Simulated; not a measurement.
CH$_{6}$AlBrSi (`[SiH3][CH2][AlH][Br]`). Charge 0, multiplicity 1. Correlated methods include outer-core shells of Br, which these sets cover unevenly. Scalar relativity is left out up to krypton.

```xyz
10

Si    1.000    1.049    0.237
C    -0.679    0.239    0.384
Al   -0.875   -1.355   -0.695
Br   -0.043   -3.294    0.120
H     1.296    1.353   -1.192
H     1.078    2.323    1.002
H     2.059    0.131    0.736
H    -1.442    0.967    0.087
H    -0.838   -0.015    1.438
H    -1.556   -1.398   -2.117
```

Problem. Give the diagnostics of a CCSD(T)/def2-TZVPP run (frozen core). (Estimate.)

Solution. The calculation gave: T1 = 0.0089, largest single amplitude 0.014, largest double 0.019, (T) share of the correlation energy 3.4 %, 9 CCSD cycles. The RHF solution is stable towards an unrestricted one. T1 lies under the customary mark of 0.02 for closed shells.
